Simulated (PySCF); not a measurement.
Here is a job for PySCF.
```python
from pyscf import gto, scf, dft, solvent

mol = gto.Mole()
mol.atom = '''
    Sb   -0.030782    0.005181    0.003938
    H    -0.349446   -1.917699    0.037582
    H     0.289149    1.927847   -0.029869
    H     1.630193   -0.274369   -0.208539
'''
mol.basis = 'def2-tzvp'
mol.ecp = {'Sb': 'def2-tzvp'}
mol.charge = 0
mol.spin = 2
mol.verbose = 3
mol.build()

mf = dft.UKS(mol)
mf.xc = 'pbe'
mf = mf.PCM()
mf.with_solvent.method = 'IEF-PCM'
mf.with_solvent.eps = 4.7113
mf.with_solvent.vdw_scale = 1.4
mf.kernel()
```

### Question
What does this run give for the <S^2>, nuclear repulsion energy, number of basis functions, Mulliken (on the basis functions themselves) charges in atom order, dipole moment?

### Answer

```json
{
 "<S^2>": "2.010",
 "nuclear_repulsion_energy": "20.2015 Eh",
 "number_of_basis_functions": "68",
 "Mulliken (on the basis functions themselves) charges in atom order": "Sb1 0.09, H2 -0.05, H3 -0.05, H4 0.01",
 "dipole_moment": "0.25 D"
}
```

These values belong to triplet stibine, which the input sets by `mol.spin = 2`. This is an excited state: stibine's ground state is a closed-shell singlet. The SCF solution isn't shown to be the lowest triplet either.
